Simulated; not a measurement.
A nudged elastic band was laid between two geometries of ClGeH5OSi (9 atoms, charge 0, multiplicity 1).

All numbers below come from RKS PBE0-D4/def2-mTZVP.

```json
{
  "movable images": "9",
  "climbing image": "yes",
  "spring": "5.0 eV/Å²",
  "optimiser": "quadratic models (default)",
  "start path": "through a guess of the saddle point",
  "force threshold": "0.03 eV/Å",
  "iteration limit": "36",
  "end points": "relaxed"
}
```

Initial state:

```xyz
9
Properties=species:S:1:pos:R:3
O -1.812 0.239 0.984
Si -0.619 0.797 -0.003
Cl 0.414 2.351 0.915
Ge 0.980 -0.875 -0.555
H -1.554 -0.175 1.814
H -1.325 1.370 -1.170
H 0.306 -2.030 -1.317
H 1.596 -1.436 0.739
H 2.102 -0.287 -1.425
```

Final state:

```xyz
9
Properties=species:S:1:pos:R:3
O -1.648 0.295 0.525
Si -0.477 1.091 -0.985
Cl 0.545 2.307 0.500
Ge 0.980 -0.853 -0.651
H -1.059 0.011 1.245
H -2.173 1.023 0.889
H 0.634 -2.080 -1.522
H 0.812 -1.309 0.832
H 2.474 -0.531 -0.851
```

(1) Which bonds break or form, and what moves?

(2) Give the energies along the band, and the barrier.

(3) What is the geometry of the highest image?

The band took 24 iterations and of the order of 27 core-minutes.

Answers

(1) Bonds broken: Si2–H6. Bonds formed: O1–H6.

(2) It converged. The highest image is number 6 of 0 to 10, 317.1 kJ/mol above the first end and 111.8 kJ/mol above the last; the last end lies 205.4 kJ/mol above the first. The profile has 2 maxima (images 1, 6) with wells between them (image 3): this band takes more than one step, which may be the mechanism or a detour left from its start path. Neighbouring images differ by up to 1.8 eV, so the band resolves the path poorly. A vibrational analysis at the climbing image gives one clearly imaginary mode, 1575i cm⁻¹: a first-order saddle point. The orbitals stay closed-shell, which can raise the energy where a bond breaks towards radicals; this wasn't checked here.

| image | path coordinate (Å) | energy (kJ/mol) | Si2–H6 (Å) | O1–H6 (Å) |
| --- | --- | --- | --- | --- |
| 0 | 0.00 | 0.0 | 1.48 | 2.48 |
| 1 | 0.56 | 2.5 | 1.48 | 2.51 |
| 2 | 1.12 | 1.4 | 1.49 | 2.59 |
| 3 | 1.68 | 0.8 | 1.49 | 2.58 |
| 4 | 2.24 | 19.2 | 1.48 | 2.41 |
| 5 | 2.80 | 145.4 | 1.49 | 1.90 |
| 6 | 3.36 | 317.1 | 1.64 | 1.29 |
| 7 | 3.97 | 223.4 | 2.23 | 0.97 |
| 8 | 4.59 | 206.9 | 2.53 | 0.97 |
| 9 | 5.21 | 205.7 | 2.54 | 0.97 |
| 10 | 5.82 | 205.4 | 2.53 | 0.97 |

(3) 
```xyz
9
Properties=species:S:1:pos:R:3:forces:R:3
O -1.724 0.148 0.814 -0.01 -0.02 0.00
Si -0.436 0.882 -0.352 0.01 0.01 0.00
Cl 0.583 2.188 0.946 0.00 0.00 0.00
Ge 1.127 -0.914 -0.678 0.00 0.00 0.00
H -1.787 0.655 1.640 0.00 0.01 0.00
H -2.066 0.914 -0.162 0.01 0.00 0.00
H 0.511 -1.993 -1.587 0.00 0.00 0.00
H 1.460 -1.536 0.692 0.00 0.00 0.00
H 2.418 -0.392 -1.331 0.00 0.00 0.00
```

The run took 14 min on 2 threads of Intel(R) Xeon(R) Platinum 8375C CPU @ 2.90GHz (Ice Lake), on a shared host, peak memory 0.33 GiB.
